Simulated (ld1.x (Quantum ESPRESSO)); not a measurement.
## Scattering properties, RRKJ potential for N (Z = 7)

nitrogen, norm-conserving RRKJ (Kleinman–Bylander form), made with ld1.x (Quantum ESPRESSO) 7.5 (LDA (PZ), non-relativistic). Core none, reference 1s2 2s2 2p3. Waves: 2p (bound): rc 1.20 bohr; 3d channel at -0.2 Ry: rc 1.10 bohr; 1s (bound): rc 0.30 bohr. Local part: the s channel. Core correction: none. rho0 = 0.001.

Occupied shells without a wave of their own: 2s. They enter only through the test configuration that unscreens the potential.

The phase is arctan(r·u′/u) with u = r·R(r), unwrapped; energies in Ry, scanned from -30 to 5 Ry. A pole is an energy at which the radial function vanishes at the test radius. The pseudo phase is shifted by a multiple of π to meet the all-electron one at the reference energy, and phase errors are pseudo minus all-electron; the curves can meet again beyond the range given. Levels narrower than the energy grid can be missing from the lists of poles.

**Question.** For each channel, where are the poles, and over which energies does the pseudopotential scatter like the atom?

**Answer.**

```json
{"channel": "s", "radius (bohr)": "1.30", "reference energy (Ry)": "-28.02", "poles, all-electron": "3.22", "poles, pseudo": "3.31", "unbroken range about the reference energy with phases within 0.05 rad": "the whole range", "phase error 1 Ry above the reference energy (rad)": "+0.000"}
{"channel": "p", "radius (bohr)": "1.30", "reference energy (Ry)": "-0.53", "poles, all-electron": "2.80", "poles, pseudo": "2.84", "unbroken range about the reference energy with phases within 0.05 rad": "the whole range", "phase error 1 Ry above the reference energy (rad)": "+0.001"}
{"channel": "d", "radius (bohr)": "1.30", "reference energy (Ry)": "-0.20", "poles, all-electron": "none", "poles, pseudo": "none", "unbroken range about the reference energy with phases within 0.05 rad": "the whole range", "phase error 1 Ry above the reference energy (rad)": "+0.000"}
```

A Bessel basis up to 400 Ry misses an occupied level by 0.79 Ry, so cutoffs and ghosts were not judged.

Phases in the p channel:

| E (Ry) | all-electron | pseudo |
| --- | --- | --- |
| -30.00 | 1.428 | 1.428 |
| -28.40 | 1.424 | 1.424 |
| -26.80 | 1.419 | 1.419 |
| -25.20 | 1.414 | 1.414 |
| -23.60 | 1.409 | 1.409 |
| -22.00 | 1.403 | 1.403 |
| -20.40 | 1.396 | 1.396 |
| -18.80 | 1.388 | 1.388 |
| -17.20 | 1.379 | 1.379 |
| -15.60 | 1.369 | 1.369 |
| -14.00 | 1.357 | 1.356 |
| -12.40 | 1.341 | 1.341 |
| -10.80 | 1.323 | 1.323 |
| -9.20 | 1.298 | 1.298 |
| -7.60 | 1.265 | 1.265 |
| -6.00 | 1.215 | 1.216 |
| -4.40 | 1.130 | 1.130 |
| -2.80 | 0.941 | 0.942 |
| -1.20 | 0.262 | 0.263 |
| 0.40 | -1.080 | -1.079 |
| 2.00 | -1.481 | -1.478 |
| 3.60 | -1.637 | -1.633 |

The run behind this took 1.1 s (wall time) on one thread (processor not recorded).
